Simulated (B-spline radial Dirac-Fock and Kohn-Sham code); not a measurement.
## Ra⁷⁰⁺: scattering cross sections and density moments

System: Ra⁷⁰⁺, configuration 1s2 2s2 2p6 3s2 3p6.

Method: Dirac-Fock densities. Computed with a radial finite-basis atomic code.

```
Sum of ⟨r⟩                          : 1.664 bohr
Sum of ⟨r²⟩                         : 0.2352 bohr²
Sum of ⟨1/r⟩                        : 510.10 per bohr
Langevin diamagnetic susceptibility : -0.186 × 10⁻⁶ cm³/mol
Lamb shielding (α²/3)Σ⟨1/r⟩         : 9054 ppm
```

Coherent scattering is the Thomson cross section weighted by f₀², without anomalous dispersion; incoherent scattering is Klein-Nishina weighted by S. The Lamb formula is the non-relativistic shielding expression. Electron correlation is left out. A dash stands where the photon energy is too low for the impulse approximation behind that column.

```
hν (keV)  coherent (b)  incoherent (b)  incoherent per electron (b)
       1         215.4               –                            –
       2         215.0               –                            –
       5         212.2               –                            –
  8.0478         207.1               –                            –
      10         202.8               –                            –
      20         171.8               –                            –
     200         13.16           5.556                        0.309
    1000        0.7471           3.647                        0.203
```

Incoherent scattering overtakes coherent scattering between 200 and 1000 keV.
